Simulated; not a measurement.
Reaction (ligand exchange at the Si–S bond): `CB[SiH2]SC` + `BS` → `BS[SiH2]BC` + CH₃SH

Calculated with an electronic-structure code (gas phase, PBE0-D4/def2-TZVP geometries, no zero-point term in ΔE). CCSD(T)/CBS is the MP2 limit (def2-TZVPP, def2-QZVPP) plus CCSD(T) − MP2 in def2-TZVPP, frozen cores. This one scheme is used for every species. Functionals use def2-TZVPP. B3LYP here is the variant with VWN-RPA as its local correlation; programs differ in this. One conformer a species, not always the lowest.

```csv
level,ΔE (kJ/mol),difference from CCSD(T)/CBS
r2SCAN-D4,8.6,1.7
B3LYP-D4,7.6,0.7
ωB97X-V,9.1,2.2
ωB97M-V,8.4,1.5
B2PLYP,7.9,1.0
PBE,8.3,1.4
PBE0,8.6,1.7
B3LYP,8.7,1.8
HF/def2-TZVPP,9.2,2.3
MP2/def2-TZVPP,6.3,-0.6
SCS-MP2/def2-TZVPP,6.5,-0.4
CCSD/def2-TZVPP,7.5,0.6
HF/def2-QZVPP,8.8,1.9
MP2/def2-QZVPP,6.1,-0.8
HF/CBS(def2),8.7,1.8
MP2/CBS(def2),6.2,-0.7
CCSD(T)/CBS,6.9,0
```

Largest T1 diagnostic among the species: 0.015.

CCSD(T)/CBS has its own doubt, a few kJ/mol and more with outer-core shells, so smaller differences from it don't rank the levels.

Wall-clock times of runs on species here: CCSD(T)/def2-TZVPP single point (4 runs), 1.4 s to 7.3 min each. They ran on 2 to 4 threads of various AMD EPYC, Arm Neoverse and Intel Xeon processors (where recorded). Some shared hosts; development build.
